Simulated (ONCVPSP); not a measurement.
# PBE ONCV dataset for calcium, scalar-relativistic all-electron reference.

Ca, optimised norm-conserving Vanderbilt (ONCV), made with ONCVPSP 4.0.1 (PBE, scalar-relativistic). Core [Ar], reference 4s1.75 4p0.25. Waves: 4s: rc 2.45 bohr, ncon 4, nbas 7, qcut 2.2 1/bohr, 2 projectors, debl 3.6 Ha; 4p: rc 3.95 bohr, ncon 4, nbas 7, qcut 2.4 1/bohr, 3 projectors, debl 2.1 Ha; d scattering state at 0.03 Ha: rc 3.80 bohr, ncon 5, nbas 9, qcut 2.7 1/bohr, 2 projectors, debl 0.8 Ha. Local part: polynomial inside 2.25 bohr (lpopt 5, dvloc0 -1 Ha). Core correction: Teter function, fcfact 3.75, rcfact 1.3.

All-electron outer shells of the reference configuration (PBE, scalar-relativistic, ld1.x):

| shell | level (eV) | outermost node (bohr) | outermost maximum (bohr) |
| --- | --- | --- | --- |
| 3p | -28.36 | 0.42 | 1.04 |
| 4s | -3.94 | 1.43 | 3.38 |
| 4p | -1.55 | 1.62 | 4.34 |

(1) Is a potential produced?

Answers

(1) No. ONCVPSP 4.0.1 stopped with "optimize: ERROR ps0norm > uunorm, code will stop": the continuity conditions at rc already need more norm inside rc than the all-electron wave has, so norm conservation cannot be met. It happened in the s channel.

The ONCVPSP run behind this lasted 0.34 s of wall time on one thread (processor not recorded).
